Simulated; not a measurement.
The structure below was handed to an optimiser as a first guess. [BFH]+ (intended: bonds B1–F2, B1–H3), every atom displaced at random, sigma 0.30 A.

```xyz
3

B      0.0406    -0.0678    -0.0072
F      1.2182     0.1093     0.0524
H     -1.2588    -0.0415    -0.0452
```
Charge +1, spin multiplicity 1.

Calculation: frozen-core MP2/def2-TZVP, restricted.

After 5 energy evaluations the energy has fallen by 5.36 kcal/mol and the intended bonds are there. The end point (C∞v): minimum.

Final geometry:
```xyz
3

B     -0.0143    -0.0009    -0.0006
F      1.2009     0.0743     0.0475
H     -1.1866    -0.0734    -0.0469
```

Bonds are judged by distance (1.2 times the sum of covalent radii, 1.32 for bridging hydrogen, 1.5 where pieces are held stiffly; atoms across a flat four-ring of two O, N, S or halogen bridges, and doubly bridged s-block atoms, are not joined).
